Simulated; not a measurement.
Reactions of ClGeH$_{3}$O$_{3}$ (`[OH][Ge]([OH])([OH])[Cl]`).

Program: an electronic-structure code. Geometries: PBE0-D4/def2-TZVP. ΔE: electronic, gas phase. CBS: MP2 limit from def2 TZ/QZ plus the TZ coupled-cluster correction, frozen cores. This one scheme is used for every species. Double bonds are as drawn, so ΔE can hold a change between cis and trans. DFT in def2-TZVPP. Elements past krypton have def2 core potentials. For Ga, Ge, Mo outer-core shells are correlated without core-valence functions, which leaves a few kJ/mol of doubt a bond. Scalar relativity is left out up to krypton. Each species was taken in one conformer, which may not be the lowest.

```tsv
reaction	ωB97M-V (kcal/mol)	CCSD(T)/CBS(def2) (kcal/mol)
`[OH][Ge]([OH])([OH])[Cl]` + `[OH][Mo]([F])(=[S])=[S]` → `[OH][Ge]([OH])([F])[Cl]` + `[OH][Mo]([OH])(=[S])=[S]`	-0.4	-0.6
`[OH][Ge]([OH])([OH])[Cl]` + `C[O][GaH][OH]` → `[OH][GeH]([OH])[OH]` + `C[O][Ga]([OH])[Cl]`	-7.2	-8.3
`[OH][Ge]([OH])([OH])[Cl]` + `C[SiH]1CN1` → `[CH3][Ge]([OH])([OH])[Cl]` + `O[SiH]1CN1`	-17.0	-17.6
`[OH][Ge]([OH])([OH])[Cl]` + `CO/C=C/Cl` → `[OH][Ge]([OH])([Cl])[Cl]` + `CO/C=C/O`	-3.9	-2.3
`[OH][Ge]([OH])([OH])[Cl]` + `[BH2][GaH][SiH3]` → `[OH][Ge]([OH])([SiH3])[Cl]` + `[BH2][GaH][OH]`	-5.9	-6.3
`[OH][Ge]([OH])([OH])[Cl]` + `[OH][AlH][SH]` → `[OH][Ge]([OH])([SH])[Cl]` + `[OH][AlH][OH]`	-7.2	-7.1
```

Largest T1 diagnostic: 0.025, for `[OH][Mo]([OH])(=[S])=[S]`, so its coupled-cluster energy is less sure.

Wall times of runs on species here (6 to 11 atoms): PBE0-D4/def2-TZVPP single point (19 runs), 0.45 to 5.5 s each on 2 to 4 threads; PBE0-D4/def2-TZVP vibrational analysis (14 runs), 11 s to 3.6 min each on 2 to 4 threads, plus one NVIDIA H100 GPU for one of the runs. They ran on various AMD EPYC, Arm Neoverse and Intel Xeon processors (where recorded). Some hosts and some GPUs were shared with other jobs. The program was a development build.
